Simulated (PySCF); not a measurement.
Several molecules and their computed UV-vis stick spectra, shuffled. Level of theory: TDDFT B3LYP/def2-SVPD, vertical, gas phase, core orbitals frozen in the response (PySCF). Geometries: GFN2-xTB; one conformer of each isolated species. Triplets are in the Tamm–Dancoff approximation.

A. `CO[C@H](CF)C(=O)F`
B. `O1CCOC[Si@H]1Cl`
C. `C1C23CC12C3`

Lowest singlet levels (six at most, fewer where fewer were computed) with oscillator strengths:

1. 173 nm (f 0.000); 165 nm (f 0.318); 158 nm (f 0.025 summed over 2 states); 157 nm (f 0.053 summed over 2 states); 151 nm (f 0.078) [of 8 roots; the last level is left out, as the window may have cut its degenerate partner]; T1 4.52 eV
2. 205 nm (f 0.011); 192 nm (f 0.035); 187 nm (f 0.009); 176 nm (f 0.049); 171 nm (f 0.009); 170 nm (f 0.012); T1 5.64 eV
3. 222 nm (f 0.003); 200 nm (f 0.003); 171 nm (f 0.022); 167 nm (f 0.018); 161 nm (f 0.009); 156 nm (f 0.036); T1 5.10 eV

**Question.** Match each spectrum to its molecule.

**Answer.** 1 = C, 2 = B, 3 = A.
- A: S1 at 5.59 eV, HOMO→LUMO (82%), HOMO-1→LUMO (15%); Löwdin shares by element: HOMO oxygen 59%, carbon 18% or more (atoms not listed hold the other 22%); LUMO carbon 44% or more, oxygen 30% or more, fluorine 10% or more (atoms not listed hold the other 16%); HOMO -8.26 and LUMO -1.39 eV.
- B: S1 at 6.04 eV, HOMO→LUMO (97%); Löwdin shares by element: HOMO oxygen 50%, carbon 15% or more, silicon 8% (atoms not listed hold the other 28%); LUMO silicon 27%, carbon 11% or more, chlorine 11%, hydrogen 10% or more (atoms not listed hold the other 41%); HOMO -7.01 and LUMO 0.05 eV.
- C: S1 at 7.16 eV, HOMO→LUMO+1 (100%); Löwdin shares by element: HOMO carbon 90% or more; LUMO carbon 84% or more (atoms not listed hold the other 16%); HOMO -7.38 and LUMO -0.17 eV; point group D3h, 1 of its 7 listed states under f = 0.0005.

Run times: 3 timed runs behind this (TDDFT B3LYP/def2-SVPD; inputs of 11 to 14 atoms) took 12 to 42 s of wall time each, on one thread of Arm Neoverse V1 or Intel Xeon 6975P-C (where recorded). Some hosts were shared, so the times are rough.
